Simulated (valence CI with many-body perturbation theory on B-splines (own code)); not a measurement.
Energy levels of Rg¹⁰⁴⁺

Computed by valence CI with perturbative core correlation (CI+MBPT): five valence electrons over a frozen Dirac-Fock core [He], radial functions for each j: 9 s, 9 p, 8 d, 6 f, 3 g, 1 h, with the one-electron correlation potential Σ1 (screened to all orders), the two-electron term Σ2, the three-electron term Σ3, Breit, model QED; selected single and double excitations, second order for the rest, scaled by the run's own slope (own B-spline code, finite nucleus).

No measured spectrum was set against this ion. As an estimate, large intervals hold to a few tenths of a per cent, small ones and those within an open d or f shell to about a per cent. Among the levels kept, up to 2400 cm⁻¹ of a level comes from second order outside the variational space, and about a tenth of that is noise between levels of different J, which matters for small intervals. The start configuration was taken from a lighter ion of the sequence.

Levels 1 to 41 of 41, with energies above the lowest level, (2s^2 2p1/2^2 2p3/2) J=3/2. "Leading %" is the weight of the configuration and term that name the level; weights of strongly mixed levels are sums over their largest components and can fall short, so below about 35 % the name and the second component can differ from the true leading terms, or belong to a minority configuration. In the jj column 3d3/2^4 stands for four electrons in 3d with j = 3/2. Lifetimes count E1, E2, E3, M1 and M2 decay at the calculated energies, and are blank where another channel may lead or the interval is too uncertain; long ones can be off by a factor of two.

| No. | Configuration | Term | J | E (eV) | Leading % | g | Second component | Lifetime | Leading jj |
| --- | --- | --- | --- | --- | --- | --- | --- | --- | --- |
| 1 | 2s2 2p3 | 2P° | 3/2 | 0 | 50 | 1.252 | 28 % 2s2 2p3 2D° |  | 2s^2 2p1/2^2 2p3/2 (100 %) |
| 2 | 2s2 2p3 | 4S° | 3/2 | 10579 | 56 | 1.394 | 44 % 2s2 2p3 2D° | 109 fs | 2s^2 2p1/2 2p3/2^2 (100 %) |
| 3 | 2s2 2p3 | 2D° | 5/2 | 10591 | 100 | 1.105 |  | 537 fs | 2s^2 2p1/2 2p3/2^2 (100 %) |
| 4 | 2s2 2p3 | 2P° | 1/2 | 10704 | 100 | 0.527 |  | 204 fs | 2s^2 2p1/2 2p3/2^2 (100 %) |
| 5 | 2s 2p4 | 4P | 5/2 | 11201 | 67 | 1.376 | 33 % 2s 2p4 2D | 3.76 fs | 2s 2p1/2^2 2p3/2^2 (100 %) |
| 6 | 2s 2p4 | 2S | 1/2 | 11401 | 66 | 1.879 | 23 % 2s 2p4 4P | 1.16 fs | 2s 2p1/2^2 2p3/2^2 (100 %) |
| 7 | 2s 2p4 | 2P | 3/2 | 11404 | 55 | 1.125 | 34 % 2s 2p4 2D | 593 as | 2s 2p1/2^2 2p3/2^2 (100 %) |
| 8 | 2s2 2p2 3s | 4P | 1/2 | 18738 | 45 | 1.950 | 33 % 2s2 2p2 3s 2S | 481 as | 2s^2 2p1/2^2 3s (100 %) |
| 9 | 2s2 2p2 3p | 2P° | 1/2 | 18927 | 48 | 0.609 | 37 % 2s2 2p2 3p 4D° | 32.1 fs | 2s^2 2p1/2^2 3p1/2 (100 %) |
| 10 | 2s2 2p3 | 2P° | 3/2 | 21356 | 50 | 1.246 | 28 % 2s2 2p3 2D° | 37.3 fs | 2s^2 2p3/2^3 (99 %) |
| 11 | 2s 2p4 | 4P | 3/2 | 21865 | 88 | 1.555 | 8 % 2s 2p4 2D | 1.18 fs | 2s 2p1/2 2p3/2^3 (100 %) |
| 12 | 2s 2p4 | 2D | 5/2 | 21900 | 67 | 1.226 | 33 % 2s 2p4 4P | 1.20 fs | 2s 2p1/2 2p3/2^3 (100 %) |
| 13 | 2s 2p4 | 2D | 3/2 | 22049 | 58 | 0.929 | 41 % 2s 2p4 2P | 504 as | 2s 2p1/2 2p3/2^3 (100 %) |
| 14 | 2s 2p4 | 2P | 1/2 | 22053 | 66 | 1.291 | 34 % 2s 2p4 4P | 499 as | 2s 2p1/2 2p3/2^3 (100 %) |
| 15 | 2s2 2p2 3p | 2P° | 3/2 | 22058 | 37 | 1.297 | 19 % 2s2 2p2 3p 4D° | 6.55 fs | 2s^2 2p1/2^2 3p3/2 (100 %) |
| 16 | 2s2 2p2 3d | 2D | 3/2 | 22201 | 44 | 0.762 | 31 % 2s2 2p2 3d 4F | 690 as | 2s^2 2p1/2^2 3d3/2 (100 %) |
| 17 | 2p5 | 2P° | 3/2 | 22743 | 99 | 1.249 |  | 402 as | 2p1/2^2 2p3/2^3 (99 %) |
| 18 | 2s2 2p2 3d | 2D | 5/2 | 22834 | 38 | 1.167 | 17 % 2s2 2p2 3d 4D | 126 as | 2s^2 2p1/2^2 3d5/2 (100 %) |
| 19 | 2s2 2p2 4s | 4P | 1/2 | 28537 | 45 | 1.974 | 33 % 2s2 2p2 4s 2S | 720 as | 2s^2 2p1/2^2 4s (100 %) |
| 20 | 2s2 2p2 4p | 2P° | 1/2 | 28609 | 48 | 0.635 | 37 % 2s2 2p2 4p 4D° | 1.18 fs | 2s^2 2p1/2^2 4p1/2 (100 %) |
| 21 | 2s2 2p2 3s | 4P | 3/2 | 29372 | 88 | 1.612 | 9 % 2s2 2p2 3s 2P | 832 as | 2s^2 2p1/2 2p3/2 3s (100 %) |
| 22 | 2s2 2p2 3s | 2D | 5/2 | 29382 | 66 | 1.246 | 34 % 2s2 2p2 3s 4P | 737 as | 2s^2 2p1/2 2p3/2 3s (100 %) |
| 23 | 2s2 2p2 3s | 2P | 1/2 | 29390 | 67 | 1.255 | 33 % 2s2 2p2 3s 4P | 363 as | 2s^2 2p1/2 2p3/2 3s (100 %) |
| 24 | 2s2 2p2 3s | 2D | 3/2 | 29398 | 64 | 0.884 | 36 % 2s2 2p2 3s 2P | 381 as | 2s^2 2p1/2 2p3/2 3s (100 %) |
| 25 | 2s2 2p2 3p | 4P° | 1/2 | 29551 | 50 | 1.699 | 28 % 2s2 2p2 3p 4D° | 37.4 fs | 2s^2 2p1/2 2p3/2 3p1/2 (100 %) |
| 26 | 2s2 2p2 3p | 4D° | 3/2 | 29553 | 52 | 1.070 | 24 % 2s2 2p2 3p 2D° | 36.1 fs | 2s^2 2p1/2 2p3/2 3p1/2 (100 %) |
| 27 | 2s2 2p2 3p | 2F° | 5/2 | 29557 | 51 | 0.979 | 30 % 2s2 2p2 3p 2D° | 36.1 fs | 2s^2 2p1/2 2p3/2 3p1/2 (100 %) |
| 28 | 2s2 2p2 3p | 2P° | 3/2 | 29672 | 43 | 1.249 | 22 % 2s2 2p2 3p 2D° | 16.2 fs | 2s^2 2p1/2 2p3/2 3p1/2 (98 %) |
| 29 | 2s2 2p2 4p | 2P° | 3/2 | 29894 | 34 | 1.315 | 17 % 2s2 2p2 4p 4D° | 2.58 fs | 2s^2 2p1/2^2 4p3/2 (93 %) |
| 30 | 2s 2p3 3s | 4P° | 5/2 | 29928 | 50 | 1.518 | 23 % 2s 2p3 3s 6S° | 952 as | 2s 2p1/2^2 2p3/2 3s (100 %) |
| 31 | 2s2 2p2 4d | 2D | 3/2 | 29953 | 44 | 0.779 | 31 % 2s2 2p2 4d 4F | 862 as | 2s^2 2p1/2^2 4d3/2 (100 %) |
| 32 | 2s 2p3 3s | 2P° | 3/2 | 29995 | 33 | 1.347 | 20 % 2s 2p3 3s 4S° | 432 as | 2s 2p1/2^2 2p3/2 3s (93 %) |
| 33 | 2s 2p3 3s | 2P° | 1/2 | 30109 | 44 | 0.803 | 28 % 2s 2p3 3s 4D° | 282 as | 2s 2p1/2^2 2p3/2 3s (100 %) |
| 34 | 2s 2p3 3p | 2D | 5/2 | 30127 | 28 | 1.251 | 19 % 2s 2p3 3p 4D | 286 as | 2s 2p1/2^2 2p3/2 3p1/2 (100 %) |
| 35 | 2s 2p3 3p | 4P | 3/2 | 30136 | 30 | 1.573 | 18 % 2s 2p3 3p 6P | 690 as | 2s 2p1/2^2 2p3/2 3p1/2 (100 %) |
| 36 | 2s 2p3 3s | 2P° | 3/2 | 30136 | 41 | 1.329 | 20 % 2s 2p3 3s 4S° | 483 as | 2s 2p1/2^2 2p3/2 3s (99 %) |
| 37 | 2s2 2p2 4d | 2D | 5/2 | 30224 | 38 | 1.181 | 17 % 2s2 2p2 4d 4D | 280 as | 2s^2 2p1/2^2 4d5/2 (100 %) |
| 38 | 2s2 2p2 4f | 2F° | 5/2 | 30245 | 43 | 0.837 | 29 % 2s2 2p2 4f 4G° | 548 as | 2s^2 2p1/2^2 4f5/2 (100 %) |
| 39 | 2s 2p3 3p | 2P | 1/2 | 30294 | 37 | 1.247 | 19 % 2s 2p3 3p 4P | 212 as | 2s 2p1/2^2 2p3/2 3p1/2 (100 %) |
| 40 | 2s 2p3 3p | 2D | 3/2 | 30295 | 37 | 0.927 | 20 % 2s 2p3 3p 4F | 308 as | 2s 2p1/2^2 2p3/2 3p1/2 (100 %) |
| 41 | 2s2 2p2 4f | 2F° | 7/2 | 30366 | 39 | 1.125 | 17 % 2s2 2p2 4f 2G° | 573 as | 2s^2 2p1/2^2 4f7/2 (100 %) |

The ionisation energy to 2s2 2p2 3P_0 of the next ion comes out as 39830 eV. All 41 levels together are meant to be complete up to 31151 eV.

Cost: the run behind this took 17 s on one thread of Arm Neoverse V2. The host was shared with other jobs, which can slow a run.
